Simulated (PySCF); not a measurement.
Pu⁸⁰⁺: ionisation energy

Pu⁸⁰⁺ [Ne] 3s2 3p2 (3P) → Pu⁸¹⁺ [Ne] 3s2 3p1 (2P), as a difference of total energies. Calculation: PySCF 2.14, in an uncontracted even-tempered set (16 s from 29 bohr⁻², ratio 2.5; 13 p from 37 bohr⁻², ratio 2.5; 4 d from 140 bohr⁻², ratio 2.7; 4 f from 210 bohr⁻², ratio 2.7); the spin-free X2C one-electron Hamiltonian (Gaussian nucleus). Correlated levels: outer shells: 1s2 frozen; virtual orbitals above 40 to 60 times the deepest correlated orbital energy dropped. The calculations carry no spin-orbit coupling.

| method | ionisation energy (eV) |
| --- | --- |
| UHF | 11265.7 |
| LDA | 11265.7 |
| PBE | 11268.0 |
| PBE0 | 11267.7 |
| r2SCAN | 11269.0 |
| PW91 | 11269.2 |
| BLYP | 11269.2 |
| MP2 (outer shells) | 11266.6 |
| SCS-MP2 (outer shells) | 11266.4 |

Spin-orbit coupling is strong in these open shells (close to jj coupling). The scalar numbers leave it out and a first-order estimate fails, so it can dominate the gap to the real levels.

Breit and QED terms and the two-electron picture change are absent.

For comparison: 12060 ± 150 eV (theoretical estimate listed by NIST; NIST Atomic Spectra Database, ionization energies).
